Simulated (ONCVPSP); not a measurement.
**Varying the ONCV potential for Ra**

Base potential:

| Item | Value |
| --- | --- |
| Element | radium |
| Generator | ONCVPSP 4.0.1 |
| Type | optimised norm-conserving Vanderbilt (ONCV) |
| Functional | PBEsol |
| Relativity | scalar-relativistic |
| Frozen core | [Xe] 4f14 5d10 |
| Valence charge | 10 |
| Reference configuration | 6s2 6p6 7s2 |
| Partial waves | 6s+7s: rc 2.55 bohr, ncon 3, nbas 7, qcut 3.6 1/bohr, 2 projectors; 6p: rc 3.50 bohr, ncon 5, nbas 8, qcut 4.6 1/bohr, 3 projectors, debl 2.1 Ha; d scattering state at 0.2 Ha: rc 2.55 bohr, ncon 4, nbas 8, qcut 3.8 1/bohr, local |
| Local potential | the d channel |
| Core correction | Teter function, fcfact 5.5, rcfact 1.3 |

In the d channel the program set the typed energies aside and used 0.050 Ha.

Cutoffs, loose and tight: the cutoffs (Ha) at which the residual kinetic energy of the hardest occupied pseudo-wave falls to 1 and 0.1 mHa per electron. They do not see the model core or the augmentation charge, which bear on the density cutoff. Test errors are all-electron minus pseudo excitation energies from the reference, over the configurations 6s2 6p6 7s1; 6s2 6p6 7s0; 6s2 6p6 7s1.5; 6s2 6p6 6d1 7s0. A dash means not determined; rows that change the core or the reference have their own tests.

| change | outcome | cutoff, loose | cutoff, tight | bound ghosts | GHOST(+) flags above zero | largest test error (meV) |
| --- | --- | --- | --- | --- | --- | --- |
| base | generated, projector energies reset by the program | 5.0 Ha | 7.6 Ha | none | none | -16 |
| s: qcut 2.1 | generated, projector energies reset by the program | 4.1 Ha | 22 Ha | none | none | -20 |
| s: qcut 2.6 | generated, projector energies reset by the program | 4.1 Ha | 22 Ha | none | none | -20 |
| s: qcut 2.8 | generated, projector energies reset by the program | 4.1 Ha | 22 Ha | none | none | -19 |
| s: qcut 3.2 | generated, projector energies reset by the program | 4.2 Ha | 19 Ha | none | none | -18 |
| s: qcut 4.2 | generated, projector energies reset by the program | 6.3 Ha | 7.6 Ha | none | none | -14 |
| s: qcut 5 | generated, projector energies reset by the program | 8.2 Ha | 9.7 Ha | none | s | -11 |
| s: qcut 5.4 | generated, projector energies reset by the program | 9.1 Ha | 11 Ha | none | s | -9.7 |

(1) What comes out with this change to the base: s: qcut 4?

(2) What comes out with this change to the base: s: qcut 4.8?

## Answers

(1) outcome: generated, projector energies reset by the program; cutoff, loose: 5.9 Ha; cutoff, tight: 7.2 Ha; bound ghosts: none; GHOST(+) flags above zero: none; largest test error (meV): -15.

(2) outcome: generated, projector energies reset by the program; cutoff, loose: 7.7 Ha; cutoff, tight: 9.1 Ha; bound ghosts: none; GHOST(+) flags above zero: none; largest test error (meV): -12.

Reading the sweep of the qcut of the s channel (base included, trends over the rows without a ghost): The loose cutoff rises from 4.1 Ha at 2.1 to 9.1 Ha at 5.4 1/bohr. The waves are optimised to have the least kinetic energy above qcut, so the cutoff follows it (qcut²/2 in Ha). The median size of the test errors (rows with all tests solved) falls from 4.9 meV at 2.1 to 1.9 meV at 5.4 1/bohr.

Time and hardware: 10 timed runs behind this needed 6.6 to 8.4 s of wall time each (median 7.1 s), on one thread (processor not recorded).
